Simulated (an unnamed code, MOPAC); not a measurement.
Molecule: KCl, charge 0, multiplicity 1. SMILES: [Cl-].[K+]

Atoms: K1, Cl2. Bonds: K1-Cl2.

Bond lengths (Å) and angles (degrees) optimised at AM1 with MOPAC; MNDO with MOPAC; HF/STO-3G with the unnamed code; HF/6-31G* with LANL2DZ past Ar with the unnamed code; PBE/6-31G* with LANL2DZ past Ar with the unnamed code; MP2/6-31G* with LANL2DZ past Ar with the unnamed code, each started from the B3LYP-D3(BJ)/def2-TZVP structure (unnamed code) of the last column. A row stands for all coordinates that are equal there. 6-31G* holds six Cartesian d functions.

```csv
coordinate,AM1,MNDO,HF/STO-3G,HF/6-31G* with LANL2DZ past Ar,PBE/6-31G* with LANL2DZ past Ar,MP2/6-31G* with LANL2DZ past Ar,B3LYP-D3(BJ)/def2-TZVP
K1-Cl2,2.856,2.997,2.673,2.823,2.786,2.828,2.701
```

Mean signed difference of all 1 bond lengths from B3LYP-D3(BJ)/def2-TZVP: AM1 0.154 Å, MNDO 0.296 Å, HF/STO-3G -0.028 Å, HF/6-31G* with LANL2DZ past Ar 0.122 Å, PBE/6-31G* with LANL2DZ past Ar 0.084 Å, MP2/6-31G* with LANL2DZ past Ar 0.126 Å.
